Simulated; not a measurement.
Values are calculated unless marked as measured or tabulated.
All-electron atom: Cd15+ in [Ar] 3d10 4s2 4p3 (the NIST ground configuration). Code: a radial shooting solver on a logarithmic mesh with Libxc functionals. Model: Dirac Kohn-Sham, LDA (Slater exchange, Perdew-Wang correlation), spin-unpolarised, spherical densities, point nucleus; open shells fill j = l - 1/2 first.

Radial electron density D(r) = 4 pi r^2 rho(r):

r (bohr)  D(r) (e/bohr)
0.001523          2.831
0.001731          3.527
0.001952          4.324
0.002218          5.356
0.002521          6.613
0.002842          8.028
0.00323           9.830
0.003672          11.98
0.00414           14.34
0.004705          17.26
0.005348          20.62
0.006029          24.19
0.006853          28.42
0.007788          33.03
0.008781          37.62
0.009981          42.67
0.01134           47.66
0.01279           52.08
0.01454           56.22
0.01652           59.48
0.01863           61.47
0.02117           62.30
0.02406           61.75
0.02713           60.16
0.03083           57.75
0.03505           55.30
0.03951           53.74
0.04491           53.66
0.05104           55.80
0.05755           59.85
0.06541           65.74
0.07434           71.87
0.08382           76.22
0.09526           77.73
0.1083            75.14
0.1221            69.37
0.1387            61.52
0.1577            54.70
0.1778            51.55
0.2021            52.59
0.2297            56.83
0.259             60.81
0.2943            61.57
0.3345            56.67
0.3771            47.43
0.4286            35.33
0.4872            24.41
0.5493            17.31
0.6243            13.25
0.7096            11.28
0.8               9.701
0.9093            7.440
1.033             4.808
1.165             2.648
1.324             1.120
1.505            0.3675
1.697            0.1001
1.929           0.01850
2.192          0.002418
2.472         0.0002526

D(r) has 3 maxima, at r = 0.0213, 0.0938, 0.283 bohr, and minima at 0.0425, 0.184 bohr, inside which lie 2.05, 11.13 electrons.

Run time: the run behind this took 0.15 s of wall time on one thread of Arm Neoverse N1. The host was shared with other jobs.
